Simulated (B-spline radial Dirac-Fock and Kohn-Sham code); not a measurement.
X-ray scattering factor of Md²⁹⁺

System: the Md²⁹⁺ ion, [Xe] 4f14 5d4.

Input of the calculation (task.json; shells as n, l, electrons):

```json
{"items": [{
  "Z": 101,
  "q": 29,
  "cfg": [[1, 0, 2], [2, 0, 2], [2, 1, 6], [3, 0, 2], [3, 1, 6], [3, 2, 10], [4, 0, 2], [4, 1, 6], [4, 2, 10], [4, 3, 14], [5, 0, 2], [5, 1, 6], [5, 2, 4]],
  "A": 258,
  "rrms": 5.8921,
  "do": ["scatter"],
  "s": [0.0, 0.05, 0.1, 0.15, 0.2, 0.25, 0.3, 0.35, 0.4, 0.45, 0.5, 0.6, 0.7, 0.8, 0.9, 1.0, 1.1, 1.2, 1.4, 1.6, 1.8, 2.0, 2.5, 3.0, 3.5, 4.0, 5.0, 6.0],
  "pz": [0, 0.1, 0.14, 0.21, 0.3, 0.43, 0.61, 0.88, 1.3, 1.8, 2.6, 3.7, 5.4, 7.7, 11.0, 16.0, 23.0, 33.0, 47.0, 68.0, 97.0],
  "hv_scatter": [5000, 8047.8, 10000, 17479.3, 20000, 100000, 200000, 1000000]
}]}
```

Run with: `python xray_run.py task.json out`

Calculated with a radial B-spline solver, using relativistic Hartree-Fock (Dirac-Fock) wave functions, averaged over the configuration. f₀ is the Fourier transform of the spherical electron density, S the Waller-Hartree incoherent function, and s = sin θ/λ.

```
s (Å⁻¹)      f₀       S
      0  72.000   0.000
   0.05  71.846   0.128
    0.1  71.389   0.505
   0.15  70.638   1.113
    0.2  69.614   1.925
   0.25  68.340   2.908
    0.3  66.846   4.024
   0.35  65.164   5.237
    0.4  63.330   6.512
   0.45  61.380   7.823
    0.5  59.348   9.147
    0.6  55.170  11.777
    0.7  51.027  14.337
    0.8  47.086  16.809
    0.9  43.446  19.182
      1  40.150  21.443
    1.1  37.194  23.570
    1.2  34.549  25.548
    1.4  30.030  29.059
    1.6  26.297  32.090
    1.8  23.172  34.810
      2  20.579  37.330
    2.5  16.120  43.005
      3  13.636  47.843
    3.5  11.931  51.727
      4  10.401  54.706
      5   7.719  58.862
      6   5.988  61.723
```

f₀ starts at the number of electrons, 72, and has fallen to half at s ≈ 1.15 Å⁻¹. The sum of ⟨r²⟩ over the electrons is 8.366 bohr².
